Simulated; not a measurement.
Task: Valence configurations of neutral rutherfordium (all share [Rn]). Calculated with a radial shooting solver on a logarithmic mesh with Libxc functionals: scalar-relativistic Kohn-Sham, r2SCAN, spin-polarised, spherical densities, finite nucleus; open shells are filled with parallel spins first (spin-orbit coupling, left out, can overturn this in heavy ions); meta-GGA in the generalised Kohn-Sham scheme; Fermi nuclear charge, rms radius 5.95 fm (estimated from 0.836 A^(1/3) + 0.57 fm). Order these by energy: 5f14 7s2 7p2; 5f14 6d3 7s1; 5f14 6d2 7s1 7p1; 5f12 6d2 7s2 7p2; 5f13.5 6d2 7s2 7p0.5; 5f12.5 6d2.5 7s2 7p1; 5f14 6d2 7s2; 5f14 6d1 7s2 7p1; 5f13.5 6d2.5 7s2; 5f13 6d2 7s2 7p1.

Result: From the lowest, in eV above it: 5f14 6d2 7s2 0.000; 5f14 6d1 7s2 7p1 1.647; 5f14 6d3 7s1 1.863; 5f14 6d2 7s1 7p1 3.273; 5f14 7s2 7p2 3.920; 5f13.5 6d2.5 7s2 7.997; 5f13.5 6d2 7s2 7p0.5 9.071; 5f13 6d2 7s2 7p1 19.776; 5f12.5 6d2.5 7s2 7p1 30.029; 5f12 6d2 7s2 7p2 46.317. NIST lists [Rn] 5f14 6d2 7s2 as the ground configuration; this level of theory agrees among the configurations tried. The energies are those of spherical high-spin densities, not of single terms.

Cost: 10 timed runs behind this took 0.41 to 0.48 s of wall time each (median 0.45 s), on one thread of Arm Neoverse N1. The hosts were shared with other jobs, which can slow a run.
